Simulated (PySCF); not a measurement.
**Where the electron goes**

C6H8OSSi.
Cartesian coordinates in Å at the PBE0-D3(BJ)/def2-SVP level; atoms count from 1:
```xyz
17
C6H8OSSi angstrom
Si     3.331    0.523    0.038
O      1.853   -0.146   -0.398
C      1.632   -1.263   -1.118
C      0.388   -1.677   -1.411
C     -0.850   -1.038   -1.030
C     -2.124   -1.476   -1.342
C     -3.148   -0.640   -0.831
C     -2.648    0.429   -0.134
S     -0.931    0.425   -0.093
H      4.108   -0.447    0.865
H      4.118    0.863   -1.185
H      3.002    1.743    0.816
H      2.511   -1.824   -1.458
H      0.295   -2.593   -1.999
H     -2.301   -2.381   -1.926
H     -4.215   -0.821   -0.973
H     -3.203    1.224    0.363
```

Theory: PySCF 2.14.0, density-fitted response routines, TDDFT B3LYP/def2-SVPD, vertical, gas phase, core orbitals frozen in the response.

Kohn–Sham orbitals with the atoms that hold most of them (Löwdin shares over 4%, at most four atoms; ? is withheld):

```json
{"orbital": "HOMO-3", "ε (eV)": "-8.86", "atoms": "S9 32%, O2 27%, C8 7%, Si1 5%"}
{"orbital": "HOMO-2", "ε (eV)": "-7.80", "atoms": "C4 22%, C5 16%, C8 14%, O2 13%"}
{"orbital": "HOMO-1", "ε (eV)": "-6.84", "atoms": "?"}
{"orbital": "HOMO", "ε (eV)": "-5.64", "atoms": "C3 17%, C8 17%, C4 14%, C5 13%"}
{"orbital": "LUMO", "ε (eV)": "-1.07", "atoms": "?"}
{"orbital": "LUMO+1", "ε (eV)": "-0.32", "atoms": "Si1 38%, H10 12%, H11 12%, H12 10%"}
{"orbital": "LUMO+2", "ε (eV)": "0.30", "atoms": "Si1 35%, S9 18%, H12 9%, H10 8%"}
```

(1) Which atoms hold the HOMO-1, and with what shares?

(2) Which atoms hold the LUMO, and with what shares?

(3) The HOMO–LUMO gap is 4.58 eV. Where does the response calculation put the lowest singlet, and from which orbitals?

(4) One configuration dominates each of S1, S2 and S3. Which, and how do the shares of the two leading atoms of either orbital change from the occupied to the empty one?

Results:

(1) S9 (bonded to 2 C) 42%; C7 (bonded to 2 C and H) 19%; C6 (bonded to 2 C and H) 18%; C8 (bonded to C, S and H) 8%. By element: carbon 46% or more, sulfur 42%.

(2) C3 (bonded to C, O and H) 16%; C8 (bonded to C, S and H) 15%; S9 (bonded to 2 C) 13%; C5 (bonded to 2 C and S) 12%. By element: carbon 44% or more, sulfur 13%.

(3) S1 is at 4.41 eV (f = 0.417), 0.16 eV below the gap, made of HOMO→LUMO (96%). 

(4) 
- S1 (4.41 eV, f 0.417), HOMO→LUMO (96%): C3 17% → 16%, C8 17% → 15%
- S2 (4.59 eV, f 0.0003), HOMO→LUMO+1 (98%): C3 17% → at most 11%, C8 17% → at most 11%, Si1 at most 14% → 38%, H10 at most 14% → 12%
- S3 (5.14 eV, f 0.023), HOMO-1→LUMO (78%): S9 42% → 13%, C7 19% → at most 13%, C3 at most 9% → 16%, C8 8% → 15%

One conformer stands for the species.

Run time: the TDDFT B3LYP/def2-SVPD run behind this (17 atoms in its input) needed 3 min on one thread of Arm Neoverse V1, with a peak memory of 1 GiB. The host was shared with other jobs.
